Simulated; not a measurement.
Species: Pu89+. Configuration: [He] 2s2 2p1 (the NIST ground configuration). Calculated with a radial shooting solver on a logarithmic mesh with Libxc functionals: Dirac Kohn-Sham, LB94 model potential, spin-unpolarised, spherical densities, finite nucleus; open shells fill j = l - 1/2 first; Fermi nuclear charge, rms radius 5.8948 fm.

Spin-orbit splittings of the eigenvalues, e(l+1/2) - e(l-1/2), with zeta = 2 splitting/(2l+1) and mean radii in bohr:

shell  occ.  splitting (eV)  zeta (eV)  <r> j=l-1/2  <r> j=l+1/2
2p        1            4675       3116      0.04236      0.05218
3p        0            1376      917.3       0.1165       0.1307

Time and hardware: the run behind this took 0.04 s of wall time on one thread (processor not recorded).
